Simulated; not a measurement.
Values are calculated unless marked as measured or tabulated.
Dispersion coefficients C6 (hartree bohr^6) between ground-configuration atoms and ions, from the Casimir-Polder integral (3/pi) of alpha_A(iw) alpha_B(iw). Code: a radial shooting solver on a logarithmic mesh with Libxc functionals. Model: scalar-relativistic Kohn-Sham, LDA (Slater exchange, Perdew-Wang correlation), spin-polarised, spherical densities, finite nucleus; open shells are filled with parallel spins first (spin-orbit coupling, left out, can overturn this in heavy ions); Fermi nuclear charge, rms radius of each element as measured or else 0.836 A^(1/3) + 0.57 fm. Response by self-consistent Sternheimer equations with the Hartree and adiabatic LDA kernel, the relativistic mass of each level held fixed and spin-orbit coupling left out. For heavy and open-shell atoms this level of theory can miss by tens of per cent.

C6,Nd,Al3+,Bh,F
Nd,3125,,,
Al3+,11.35,0.2651,,
Bh,1290,8.221,663.9,
F,133.6,1.379,80.95,11.37

Static polarisabilities (bohr^3): Nd ([Xe] 4f4 6s2) 188.8, Al3+ ([Ne]) 0.2831, Bh ([Rn] 5f14 6d5 7s2) 51.93, F ([He] 2s2 2p5) 4.212. The combination rule 2 Ca Cb / ((alpha_b/alpha_a) Ca + (alpha_a/alpha_b) Cb) gives 9.134 for Nd-Al3+, against 11.35 from the integral.

Run times: 4 timed runs behind this took 0.35 to 3.9 s of wall time each, on one thread (processor not recorded).
